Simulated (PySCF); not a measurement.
**Adiabatic ionisation energy: calculation against experiment**

Energies: ωB97X-D3(BJ)/ma-def2-TZVP (PySCF, density fitting, integration grid level 2) on PBE0-D3(BJ)/def2-SVP structures. The prefix ma- adds one diffuse s and one diffuse p function on all atoms but H. Zero-point energies come from unscaled PBE0-D3(BJ)/def2-SVP harmonic frequencies.

```jsonl
{"molecule": "hydroquinone, Oc1ccc(O)cc1 (C6H6O2)", "computed / eV": "7.74", "measured / eV": "7.94", "difference": "-0.20"}
{"molecule": "chlorobenzene, Clc1ccccc1 (C6H5Cl)", "computed / eV": "8.95", "measured / eV": "9.07", "difference": "-0.12"}
{"molecule": "chlorodimethylborane, CB(C)Cl (C2H6BCl)", "computed / eV": "10.37", "measured / eV": "10.20", "difference": "0.17"}
{"molecule": "methyl acetate, COC(C)=O (C3H6O2)", "computed / eV": "10.11", "measured / eV": "10.25", "difference": "-0.14"}
{"molecule": "carbon tetrabromide, BrC(Br)(Br)Br (CBr4)", "computed / eV": "10.59", "measured / eV": "10.31", "difference": "0.28"}
{"molecule": "1,1,2-trichloroethane, ClCC(Cl)Cl (C2H3Cl3)", "computed / eV": "10.81", "measured / eV": "11.00", "difference": "-0.19"}
{"molecule": "C#CC#N (C3HN)", "computed / eV": "11.47", "measured / eV": "11.62", "difference": "-0.15"}
{"molecule": "hydrogen bromide, Br (HBr)", "computed / eV": "11.82", "measured / eV": "11.68", "difference": "0.14"}
```

Measured values: NIST Chemistry WebBook, evaluated or the median of agreeing entries. Mean signed difference -0.03 eV, mean absolute 0.17 eV, over these rows.

Notes. carbon tetrabromide: Br1 and Br3 are equivalent in the parent, but the relaxed radical cation is symmetry-broken (Td to D2d), as a Jahn-Teller-type distortion or an artefact of the method; its spin populations, distances and adiabatic value belong to that structure.

Problem. What do calculation and experiment give for `CC#CCC` (C5H8)?

Solution. Computed 9.17 eV, measured 9.44 eV.

Time and hardware: 9 timed runs behind this (inputs of 2 to 14 atoms) took 12 s to 24 min of wall time each (median 11 min), on one thread of Arm Neoverse V1 or Arm Neoverse V2. The hosts were shared with other jobs.
